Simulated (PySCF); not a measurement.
## Correlation energy of Rn+ (radon, charge +1)

[Xe] 4f14 5d10 6s2 6p5, 2P determinant. Computed with PySCF 2.14 in x2c-TZVPPall (11s7p6d3f, 83 functions), with the spin-free X2C one-electron Hamiltonian (Gaussian nucleus). Frozen: [Kr] 4d10 4f14; 25 electrons correlated.

```
  level  correlation energy (mhartree)
   CCSD                        -569.52
    (T)                         -10.01
CCSD(T)                        -579.53
```

Diagnostics: T1 = 0.0041, D1 = 0.0230, largest double amplitude 0.035.

Problem. Is a single reference adequate?

Solution. Yes, within this model without spin-orbit coupling: T1 lies below 0.03 and no double amplitude reaches 0.07.

This basis was not built for core-valence correlation, so the inner-shell part is incomplete.
